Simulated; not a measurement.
Species: Hs10+. Configuration: [Rn] 5f12.

Calculated with a radial shooting solver on a logarithmic mesh with Libxc functionals: non-relativistic Kohn-Sham, LDA (Slater exchange, Perdew-Wang correlation), spin-unpolarised, spherical densities, point nucleus; relativity is left out, which matters for an element this heavy.

Energy parts (Ry):
| part | energy |
|---|---|
| total | -75038.1696 |
| kinetic | 75021.4671 |
| electron-nucleus | -176825.0495 |
| Hartree | 27860.7897 |
| exchange-correlation | -1095.3768 |

Orbitals (lengths in bohr, moments of r in powers of bohr; <r^-3> diverges for s and p1/2):
| orbital | occ. | eigenvalue (Ry) | <r^-3> | <r^4> |
|---|---|---|---|---|
| 1s | 2 | -10307.74 | - | 1.718e-07 |
| 2s | 2 | -1857.271 | - | 0.00002619 |
| 2p | 6 | -1807.210 | 46390 | 0.00001608 |
| 3s | 2 | -502.6444 | - | 0.0008012 |
| 3p | 6 | -477.1863 | 10870 | 0.0006834 |
| 3d | 10 | -429.4475 | 2013 | 0.0004215 |
| 4s | 2 | -146.9430 | - | 0.01380 |
| 4p | 6 | -134.5138 | 3034 | 0.01371 |
| 4d | 10 | -111.1208 | 527.5 | 0.01310 |
| 4f | 14 | -78.19464 | 147.8 | 0.01084 |
| 5s | 2 | -43.17941 | - | 0.1999 |
| 5p | 6 | -37.82760 | 843.3 | 0.2260 |
| 5d | 10 | -28.12915 | 130.5 | 0.3017 |
| 5f | 12 | -15.85078 | 27.12 | 0.6082 |
| 6s | 2 | -15.04622 | - | 3.173 |
| 6p | 6 | -13.15824 | 192.9 | 4.066 |

The highest occupied level is 6p at -179.03 eV. Virial ratio -V/T = 2.00022.

Timing: the run behind this took 0.18 s of wall time on one thread (processor not recorded).
